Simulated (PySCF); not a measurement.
**How methods differ on the ionisation energy of Fm(79+)**

Fm(79+) [Ar] 3d3 (4F) → Fm(80+) [Ar] 3d2 (3F), as a difference of total energies. All numbers are calculated (PySCF 2.14, the spin-free X2C one-electron Hamiltonian (Gaussian nucleus), in an uncontracted even-tempered set (16 s from 28 bohr⁻², ratio 2.5; 13 p from 37 bohr⁻², ratio 2.5; 7 d from 37 bohr⁻², ratio 2.5; 4 f from 130 bohr⁻², ratio 2.7; 3 g from 200 bohr⁻², ratio 2.7)). Correlated levels: outer shells: [Ne] frozen; virtual orbitals above 40 to 60 times the deepest correlated orbital energy dropped. The calculations carry no spin-orbit coupling.

```json
{"method": "UHF", "ionisation energy (eV)": "10709.5"}
{"method": "LDA", "ionisation energy (eV)": "10705.9"}
{"method": "PBE", "ionisation energy (eV)": "10706.8"}
{"method": "PBE0", "ionisation energy (eV)": "10707.9"}
{"method": "r2SCAN", "ionisation energy (eV)": "10710.6"}
{"method": "TPSSh", "ionisation energy (eV)": "10704.8"}
{"method": "r2SCAN0", "ionisation energy (eV)": "10710.7"}
{"method": "MP2 (outer shells)", "ionisation energy (eV)": "10709.6"}
{"method": "SCS-MP2 (outer shells)", "ionisation energy (eV)": "10709.3"}
```

Spin-orbit coupling is strong in these open shells (close to jj coupling). The scalar numbers leave it out and a first-order estimate fails, so it can dominate the gap to the real levels.

Breit and QED terms and the two-electron picture change are absent.

For comparison: 10860 ± 140 eV (theoretical estimate listed by NIST; NIST Atomic Spectra Database, ionization energies).
